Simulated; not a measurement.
`C#C[SiH](C)OC` + H–F → `C#C[SiH](F)OC` + CH₄ at 500 K and 1 bar (ligand exchange at the Si–C bond).

Isolated molecules relaxed with PBE0-D4/def2-TZVP; ΔE leaves out vibrations. CCSD(T)/CBS is the MP2 limit (def2-TZVPP, def2-QZVPP) plus CCSD(T) − MP2 in def2-TZVPP, frozen cores. This one scheme is used for every species. One conformer a species, not always the lowest.

```
        species  CCSD(T)/CBS energy (Eh)  H − E (kJ/mol)  S (J/(mol·K))
`C#C[SiH](C)OC`               -521.27282           340.8          467.5
            H–F               -100.39570            39.4          188.7
`C#C[SiH](F)OC`               -581.26380           245.5          437.8
            CH₄                -40.46206           135.6          206.8
```

H − E and S are ideal-gas, rigid-rotor, harmonic terms from PBE0-D4/def2-TZVP, for one conformer and one mirror image of each species. 1 Eh = 2625.50 kJ/mol, R = 8.31446 J/(mol·K).

Problem. By hand: ΔE, ΔH, ΔS and ΔG.

Solution. ΔE = (-581.26380) + (-40.46206) − (-521.27282) − (-100.39570) = -0.05734 Eh = -150.5 kJ/mol. Δ(H − E) = 245.5 + 135.6 − 340.8 − 39.4 = 0.9, so ΔH = -149.6 kJ/mol. ΔS = 437.8 + 206.8 − 467.5 − 188.7 = -11.6 J/(mol·K). ΔG = -149.6 − 500 × (-11.6)/1000 = -143.8 kJ/mol.

Problem. By hand: the equilibrium constant, and the temperature at which ΔG would vanish if ΔH and ΔS stayed fixed.

Solution. log₁₀ K = −ΔG/(RT ln 10) = 15.0. ΔG = 0 at ΔH/ΔS = 12897 K, far beyond where these terms or the molecules hold.

The number of gas molecules stays the same, so ΔS is small and ΔH decides. A doubt of 5 kJ/mol in ΔE shifts log₁₀ K by 0.5 here. Other conformers and mirror images would add mixing entropy, several J/(mol·K) or more a flexible species. These are equilibria of isolated gas molecules and say nothing of rates. Largest T1 diagnostic: 0.012 (customary marks: 0.02 for closed shells, 0.045 for open ones).

Wall times of runs on species here (2 to 14 atoms): PBE0-D4/def2-TZVPP single point (4 runs), 0.15 to 3.5 s each on 2 to 4 threads, plus one NVIDIA H100 GPU for one of the runs; PBE0-D4/def2-TZVP vibrational analysis (4 runs), 1.2 s to 3.2 min each on 2 to 4 threads, plus one NVIDIA H100 GPU for one of the runs. The processor was Arm Neoverse V1 (where recorded). Some hosts and some GPUs were shared with other jobs. The program was a development build.
